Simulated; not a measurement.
`CC[SiH2]N` + ethanol → `CCO[SiH2]N` + ethane  (ligand exchange at the Si–C bond)

Program: an electronic-structure code. Geometries: PBE0-D4/def2-TZVP. ΔE: electronic, gas phase. CBS: MP2 limit from def2 TZ/QZ plus the TZ coupled-cluster correction, frozen cores. This one scheme is used for every species. Functionals use def2-TZVPP. One conformer a species, not always the lowest.

```json
{"level": "PBE-D4", "ΔE (kJ/mol)": "-109.4"}
{"level": "ωB97M-V", "ΔE (kJ/mol)": "-119.3"}
{"level": "B2PLYP", "ΔE (kJ/mol)": "-124.9"}
{"level": "r2SCAN", "ΔE (kJ/mol)": "-119.9"}
```

**Question.** What does CCSD(T)/CBS give? (An estimate is asked.)

**Answer.** The calculation gave: -119.8 kJ/mol. The listed levels differ from it by 10.4, 0.5, -5.1, -0.1 kJ/mol.

Largest T1 diagnostic among the species: 0.011.

In def2-TZVPP, CCSD(T) changes the Hartree–Fock value by +15.1 kJ/mol (the triples alone add +1.5 kJ/mol) and MP2 changes it by +12.8 kJ/mol.

CCSD(T)/CBS has its own doubt, a few kJ/mol and more with outer-core shells, so smaller differences from it don't rank the levels.

Wall times of runs on species here (8 to 14 atoms): PBE-D4/def2-TZVPP single point (4 runs), 0.75 to 3.5 s each; CCSD(T)/def2-TZVPP single point (4 runs), 6 s to 6.5 min each. They ran on 2 to 4 threads of Arm Neoverse V1 (where recorded). Some hosts were shared with other jobs. The program was a development build.
